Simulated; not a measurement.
The numbers below are computed, except where a source is named.
Coulomb parameter of the 6d shell of the dubnium ion Db3+ in the model configuration [Rn] 5f14 6d1 7s1, as a second difference U = [E(n + 0.25) + E(n - 0.25) - 2 E(n)] / (0.25)^2 with all orbitals relaxed. "Bare": the charge of the atom changes with n. "Screened": the 7s shell takes up the change at fixed total charge, which measures U(6d,6d) + U(7s,7s) - 2 U(6d,7s). Level of theory: scalar-relativistic Kohn-Sham, PBEsol, spin-unpolarised, spherical densities, point nucleus (a radial shooting solver on a logarithmic mesh with Libxc functionals). Estimate both.

Answer. U(bare) = 10.512 eV, U(screened by 7s) = 0.351 eV, against the Slater integral F0(6d,6d) = 12.129 eV with frozen orbitals.

Cost: 5 timed runs behind this took 0.16 to 0.17 s of wall time each (median 0.16 s), on one thread (processor not recorded).
